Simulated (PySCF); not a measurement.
C4H16Ga2N2, charge +1, quartet (typed; the unrestricted solution is spin-contaminated), geometry from GFN2-xTB of the parent state (such geometries of metal compounds can be far from the true shape) (a state made from the parent by changing its charge; the spin is typed, not shown lowest); PySCF with DF-HF/def2-SV(P).

The PySCF input:
```python
from pyscf import gto, scf

mol = gto.M(
    atom='''
Ga    1.486028   -0.028705    0.002777
Ga   -1.486028    0.028705   -0.002524
N     0.027352    1.416683    0.007222
H     0.040769    2.036521   -0.802356
H     0.037680    2.026794    0.824221
C     2.296785   -0.045273    1.857295
H     2.907179   -0.936295    2.029147
H     1.508381   -0.030417    2.616204
H     2.941128    0.821343    2.030009
C     2.286083   -0.043247   -1.856313
H     2.895255   -0.934106   -2.033101
H     2.929206    0.823596   -2.032240
H     1.492823   -0.027556   -2.610200
N    -0.027376   -1.416689    0.005834
H    -0.037889   -2.035789   -0.804351
H    -0.040631   -2.027544    0.822234
C    -2.303427    0.043586    1.849091
H    -2.948384   -0.823187    2.018705
H    -2.914435    0.934451    2.019566
H    -1.517749    0.028037    2.610807
C    -2.279415    0.044941   -1.864455
H    -2.921901   -0.821740   -2.043475
H    -1.483458    0.029935   -2.615508
H    -2.887951    0.935962   -2.042614
''',
    basis='def2-sv(p)',
    charge=1,
    spin=3,
    verbose=4,
)

mf = scf.UHF(mol)
mf = mf.density_fit(auxbasis='def2-universal-jkfit')
mf.kernel()
mf.analyze()
```

It wrote (shortened):

```
PySCF version 2.14.0

[INPUT] verbose = 4
[INPUT] num. atoms = 24
[INPUT] num. electrons = 115
[INPUT] charge = 1
[INPUT] spin (= nelec alpha-beta = 2S) = 3
[INPUT] symmetry False subgroup None
[INPUT] Mole.unit = angstrom
[INPUT] Symbol           X                Y                Z      unit          X                Y                Z       unit  Magmom
[...]
nuclear repulsion = 1070.62785641592
number of shells = 92
number of NR pGTOs = 356
number of NR cGTOs = 180
basis = def2-sv(p)
ecp = {}

******** <class 'pyscf.df.df_jk.DFUHF'> ********
method = DFUHF
initial guess = minao
damping factor = 0
level_shift factor = 0
DIIS = <class 'pyscf.scf.diis.CDIIS'>
diis_start_cycle = 1
diis_space = 8
diis_damp = 0
SCF conv_tol = 1e-09
SCF conv_tol_grad = None
SCF max_cycles = 50
direct_scf = False
number electrons alpha = 59  beta = 56
Set gradient conv threshold to 3.16228e-05
******** <class 'pyscf.df.df.DF'> ********
auxbasis = def2-universal-jkfit
init E= -4114.73963091607

cycle= 1 E= -4114.77966444844  delta_E= -0.04  |g|= 0.359  |ddm|= 5.74

cycle= 2 E= -4114.8824725174  delta_E= -0.103  |g|= 0.16  |ddm|= 1.32

cycle= 3 E= -4114.89582487311  delta_E= -0.0134  |g|= 0.071  |ddm|= 0.474

cycle= 4 E= -4114.90008440087  delta_E= -0.00426  |g|= 0.0228  |ddm|= 0.289

cycle= 5 E= -4114.90150697526  delta_E= -0.00142  |g|= 0.0164  |ddm|= 0.175

cycle= 6 E= -4114.90334462896  delta_E= -0.00184  |g|= 0.0187  |ddm|= 0.188

cycle= 7 E= -4114.90230736139  delta_E= 0.00104  |g|= 0.0151  |ddm|= 0.0918

cycle= 8 E= -4114.90121965702  delta_E= 0.00109  |g|= 0.00556  |ddm|= 0.224

cycle= 9 E= -4114.90127246817  delta_E= -5.28e-05  |g|= 0.00296  |ddm|= 0.114

cycle= 10 E= -4114.90133650092  delta_E= -6.4e-05  |g|= 0.00215  |ddm|= 0.0869

cycle= 11 E= -4114.90137744539  delta_E= -4.09e-05  |g|= 0.00143  |ddm|= 0.0843

cycle= 12 E= -4114.90140882879  delta_E= -3.14e-05  |g|= 0.00102  |ddm|= 0.0928

cycle= 13 E= -4114.90142512677  delta_E= -1.63e-05  |g|= 0.00142  |ddm|= 0.0574

cycle= 14 E= -4114.90142392478  delta_E= 1.2e-06  |g|= 0.00139  |ddm|= 0.0028

cycle= 15 E= -4114.90142204973  delta_E= 1.88e-06  |g|= 0.00085  |ddm|= 0.0167

cycle= 16 E= -4114.90142545103  delta_E= -3.4e-06  |g|= 0.000484  |ddm|= 0.0524

cycle= 17 E= -4114.90142576681  delta_E= -3.16e-07  |g|= 0.00015  |ddm|= 0.0223

cycle= 18 E= -4114.90142582351  delta_E= -5.67e-08  |g|= 0.000119  |ddm|= 0.00495

cycle= 19 E= -4114.9014258047  delta_E= 1.88e-08  |g|= 2.98e-05  |ddm|= 0.00146

[...]
converged SCF energy = -4114.90142580509  <S^2> = 3.8656128  2S+1 = 4.0573946
Total Energy =                       -4114.901425805090184
[...]
spin density of  5 C =      0.44022
spin density of  6 H =      0.00180
spin density of  7 H =      0.01281
spin density of  8 H =      0.00179
spin density of  9 C =      0.44315
spin density of  10 H =      0.00185
spin density of  11 H =      0.00185
spin density of  12 H =      0.01240
spin density of  13 N =      0.48366
spin density of  14 H =      0.05682
spin density of  15 H =      0.05673
spin density of  16 C =      0.44018
spin density of  17 H =      0.00180
spin density of  18 H =      0.00179
spin density of  19 H =      0.01281
spin density of  20 C =      0.44310
spin density of  21 H =      0.00185
spin density of  22 H =      0.01240
spin density of  23 H =      0.00185
 ** Mulliken pop alpha/beta on meta-lowdin orthogonal AOs **
 ** Mulliken pop       alpha | beta **
In total            59.00000 | 56.00000
 ** Mulliken atomic charges   ( Nelec_alpha | Nelec_beta ) **
charge of  0Ga =      0.66606  (    15.16045     15.17349 )
charge of  1Ga =      0.66604  (    15.16045     15.17351 )
charge of  2N =     -0.48722  (     3.98546      3.50176 )
charge of  3H =      0.18776  (     0.43453      0.37771 )
charge of  4H =      0.18820  (     0.43427      0.37753 )
charge of  5C =     -0.36564  (     3.40293      2.96271 )
charge of  6H =      0.11809  (     0.44185      0.44006 )
charge of  7H =      0.10099  (     0.45591      0.44310 )
charge of  8H =      0.11809  (     0.44185      0.44006 )
charge of  9C =     -0.36435  (     3.40375      2.96060 )
charge of  10H =      0.11840  (     0.44173      0.43988 )
charge of  11H =      0.11840  (     0.44173      0.43988 )
charge of  12H =      0.10127  (     0.45556      0.44317 )
charge of  13N =     -0.48723  (     3.98544      3.50179 )
charge of  14H =      0.18777  (     0.43452      0.37771 )
charge of  15H =      0.18821  (     0.43426      0.37753 )
charge of  16C =     -0.36566  (     3.40292      2.96274 )
charge of  17H =      0.11808  (     0.44186      0.44006 )
charge of  18H =      0.11808  (     0.44186      0.44006 )
charge of  19H =      0.10099  (     0.45591      0.44310 )
charge of  20C =     -0.36437  (     3.40374      2.96063 )
charge of  21H =      0.11839  (     0.44173      0.43988 )
charge of  22H =      0.10126  (     0.45557      0.44317 )
charge of  23H =      0.11839  (     0.44173      0.43988 )

WARN: System has nonzero charge 1; the dipole moment is origin-dependent.
Location of origin: [0. 0. 0.]

Dipole moment(X, Y, Z, Debye):  0.00089, -0.00029, -0.06102
```
